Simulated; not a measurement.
C6H18AlN3⁺, that is Al(NMe2)3 with one electron fewer. The state is a doublet with charge 1. Geometry r2SCAN-D4/def2-SVP, that of the neutral singlet; atoms count from 1.

```xyz
28

Al   -0.002   -0.001    0.001
N    -0.122   -1.323    1.203
C     0.948   -1.682    2.107
C    -1.297   -2.147    1.380
H     0.641   -1.589    3.171
H     1.824   -1.030    1.958
H     1.285   -2.732    1.965
H    -2.088   -1.860    0.668
H    -1.076   -3.223    1.214
H    -1.720   -2.063    2.404
N    -1.474    0.875   -0.521
C    -1.620    1.493   -1.820
C    -2.648    1.043    0.307
H    -2.481    1.075   -2.384
H    -0.717    1.336   -2.433
H    -1.789    2.589   -1.748
H    -2.503    0.574    1.294
H    -2.882    2.115    0.481
H    -3.554    0.590   -0.149
N     1.593    0.446   -0.681
C     2.692   -0.482   -0.830
C     1.924    1.776   -1.143
H     3.013   -0.576   -1.890
H     2.406   -1.489   -0.483
H     3.588   -0.170   -0.252
H     1.073    2.463   -1.004
H     2.789    2.202   -0.592
H     2.194    1.792   -2.221
```

Single mean-field runs in def2-TZVP are fitted with def2-universal-jkfit.

Estimate the Mulliken populations from the PBE0/def2-TZVP orbitals of the program.


| atom | charge (e) | spin (α − β) |
| --- | --- | --- |
| Al1 | 0.32 | -0.07 |
| N2 | -0.11 | 0.23 |
| C3 | -0.34 | -0.01 |
| C4 | -0.34 | -0.01 |
| H5 | 0.17 | 0.02 |
| H6 | 0.16 | 0.00 |
| H7 | 0.17 | 0.02 |
| H8 | 0.15 | 0.00 |
| H9 | 0.17 | 0.02 |
| H10 | 0.17 | 0.02 |
| N11 | -0.05 | 0.45 |
| C12 | -0.35 | -0.02 |
| C13 | -0.35 | -0.02 |
| H14 | 0.18 | 0.04 |
| H15 | 0.17 | 0.00 |
| H16 | 0.18 | 0.03 |
| H17 | 0.17 | 0.00 |
| H18 | 0.18 | 0.04 |
| H19 | 0.18 | 0.03 |
| N20 | -0.11 | 0.23 |
| C21 | -0.34 | -0.01 |
| C22 | -0.34 | -0.01 |
| H23 | 0.17 | 0.02 |
| H24 | 0.16 | 0.00 |
| H25 | 0.17 | 0.02 |
| H26 | 0.15 | 0.00 |
| H27 | 0.17 | 0.02 |
| H28 | 0.17 | 0.02 |
Mulliken values depend strongly on the basis.

Where does the spin sit?

Summed by element: Al -0.07, N 0.90, C -0.09, H 0.26, of 1 unpaired in all. Largest on single atoms: N11 0.45, N2 0.23, N20 0.23.

And the Mayer bond orders between heavy atoms (over 0.3)?

Al1–N2 1.18 (1.79 Å); Al1–N11 1.12 (1.79 Å); Al1–N20 1.18 (1.79 Å); N2–C3 0.95 (1.45 Å); N2–C4 0.95 (1.45 Å); N11–C12 0.95 (1.45 Å); N11–C13 0.95 (1.45 Å); N20–C21 0.95 (1.45 Å); N20–C22 0.95 (1.45 Å).
